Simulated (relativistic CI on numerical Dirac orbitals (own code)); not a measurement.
**Energy levels of Hs⁹⁴⁺**

Computed by Dirac-Coulomb-Breit CI, separate exchange-only KLI orbitals for each configuration, a model potential for QED, unscaled Slater integrals (own radial code, finite nucleus).

Configuration list (outside the closed core [Ne]): 3s2 3p2, 3s2 3p 3d, 3s 3p3, 3s2 3d2, 3p4, 3s 3p2 3d, 3p2 3d2, 3s 3p 3d2, 3p3 3d, 3s2 3d 4s, 3s2 3p 4s, 3s2 3d 4p, 3s2 3p 4p, 3s 3p 3d 4s, 3p3 4s, 3s2 3p 4d. Levels of other configurations are missing.

```csv
No.,Configuration,Term,J,E (10³ cm⁻¹),%,Landé g,jj configuration (%)
41,3p4,1S,0,45533.4,26,,3d3/2^2 (40)
42,3s2 3p 3d,3F°,4,45914.7,99,1.220,3p3/2 3d5/2 (99)
43,3s2 3d2,3F,2,45934.2,30,0.900,3s 3p1/2 3p3/2 3d3/2 (50)
44,3s2 3p 3d,1D°,2,46060.7,45,1.189,3p3/2 3d5/2 (99)
45,3s 3p2(1D)<2D> 3d,3P,0,46271.3,34,,3d3/2^2 (51)
46,3s2 3p 3d,3D°,3,46301.1,68,1.201,3p3/2 3d5/2 (99)
47,3s2 3p 3d,1P°,1,46457.9,61,1.064,3p3/2 3d5/2 (99)
48,3s 3p<3P°> 3d2(3F),5G°,2,47220.1,35,0.678,3s 3p1/2 3d3/2^2 (77)
49,3p3(2P°) 3d,3P°,0,47523.4,41,,3p3/2 3d3/2 (62)
50,3s 3p<1P°> 3d2(3F),3G°,3,47528.7,23,0.964,3s 3p1/2 3d3/2^2 (77)
51,3p3(2P°) 3d,3D°,2,47574.6,19,0.867,3p3/2 3d3/2 (57)
52,3p3(2P°) 3d,3D°,1,47650.6,29,0.992,3p3/2 3d3/2 (79)
53,3p3(2P°) 3d,3F°,3,47808.7,21,1.024,3p3/2 3d3/2 (77)
54,3s 3p2(3P)<4P> 3d,5D,4,48035.1,45,1.356,3s 3p1/2 3p3/2 3d5/2 (99)
55,3s 3p<1P°> 3d2(3F),3D°,1,48123.0,32,0.829,3s 3p1/2 3d3/2^2 (98)
56,3s 3p<3P°> 3d2(1S),3P°,0,48162.8,33,,3s 3p1/2 3d3/2^2 (62)
57,3s 3p 3d2,3D°,1,48243.7,22,1.028,3s 3p1/2 3d3/2^2 (81)
58,3s 3p<3P°> 3d2(3F),3D°,2,48300.6,24,1.095,3s 3p1/2 3d3/2^2 (80)
59,3s 3p2(3P)<4P> 3d,3P,2,48313.6,33,1.337,3s 3p1/2 3p3/2 3d5/2 (96)
60,3s 3p2(1D)<2D> 3d,3G,5,48332.4,65,1.236,3s 3p1/2 3p3/2 3d5/2 (100)
61,3s 3p2(3P)<4P> 3d,3F,3,48436.4,36,1.308,3s 3p1/2 3p3/2 3d5/2 (98)
62,3s 3p2(1D)<2D> 3d,3D,3,48569.5,60,1.243,3s 3p1/2 3p3/2 3d5/2 (94)
63,3s 3p2(3P)<4P> 3d,3P,1,48620.7,31,1.159,3s 3p1/2 3p3/2 3d5/2 (99)
64,3s 3p2(1D)<2D> 3d,3F,4,48633.9,42,1.147,3s 3p1/2 3p3/2 3d5/2 (95)
65,3s 3p2(1D)<2D> 3d,1D,2,48687.3,34,1.087,3s 3p1/2 3p3/2 3d5/2 (97)
66,3s 3p2(3P)<2P> 3d,3D,3,48743.1,34,1.147,3s 3p1/2 3p3/2 3d5/2 (80)
67,3s 3p2(3P)<2P> 3d,3F,4,48769.2,53,1.144,3s 3p1/2 3p3/2 3d5/2 (82)
68,3s 3p2 3d,3D,1,48804.0,25,1.116,3s 3p1/2 3p3/2 3d5/2 (80)
69,3s 3p2 3d,3P,2,48954.9,20,1.161,3s 3p1/2 3p3/2 3d5/2 (67)
70,3s 3p2(3P)<2P> 3d,3F,3,48986.2,29,1.126,3s 3p1/2 3p3/2 3d5/2 (82)
71,3s 3p2(3P)<4P> 3d,3D,1,48993.9,31,1.117,3s 3p1/2 3p3/2 3d5/2 (92)
72,3s 3p2(3P)<4P> 3d,3P,0,49025.9,54,,3s 3p1/2 3p3/2 3d5/2 (97)
73,3s 3p2(3P)<2P> 3d,3D,2,49147.0,33,1.151,3s 3p1/2 3p3/2 3d5/2 (99)
74,3s2 3d2,3F,3,49432.6,55,1.053,3d3/2 3d5/2 (55)
75,3s2 3d2,1G,4,49510.7,60,1.042,3d3/2 3d5/2 (77)
76,3s2 3d2,3P,2,49543.6,32,1.144,3d3/2 3d5/2 (63)
77,3s2 3d2,3P,1,49600.6,71,1.450,3d3/2 3d5/2 (71)
78,3p2(1S) 3d2(3F),3F,2,50425.1,41,0.757,3p1/2^2 3d3/2^2 (99)
79,3p2(3P) 3d2(1S),3P,0,50786.4,59,,3p1/2^2 3d3/2^2 (99)
80,3s 3p<3P°> 3d2(3F),5G°,3,51135.8,31,1.082,3s 3p1/2 3d3/2 3d5/2 (96)
81,3s 3p 3d2,3D°,2,51194.2,23,1.208,3s 3p1/2 3d3/2 3d5/2 (91)
82,3s 3p<3P°> 3d2(1G),3G°,4,51220.2,21,1.118,3s 3p1/2 3d3/2 3d5/2 (67)
83,3s 3p<3P°> 3d2(3P),5D°,1,51268.1,37,1.751,3s 3p1/2 3d3/2 3d5/2 (98)
84,3s 3p<3P°> 3d2(3F),5G°,4,51337.0,22,1.158,3s 3p1/2 3d3/2 3d5/2 (59)
85,3p3(2D°) 3d,3D°,2,51474.3,24,1.165,3p3/2 3d5/2 (71)
```

Energies count from the lowest computed level; ° marks odd parity. Percentages are summed over parent terms; the parents shown are those of the largest component, closed shells are left out there, and <> holds an intermediate term. Filled j subshells are mostly left out of the jj labels.

The mean weight of the leading LS term, summed over parents, in these 45 levels is 39 %, and that of the leading jj configuration (from the same eigenvectors) 82 %, so jj coupling describes them better and the LS labels are nominal.

At this charge energies of transitions that change n are usually good to better than 1 %, and those within a shell (Δn = 0) to a few per cent.

LS names give the leading component of a level, which can be under half, so a name can repeat, a term be missing and a line seem to break the LS rules.

Cost: the calculation behind this took 0.49 s of wall time on one thread (processor not recorded).
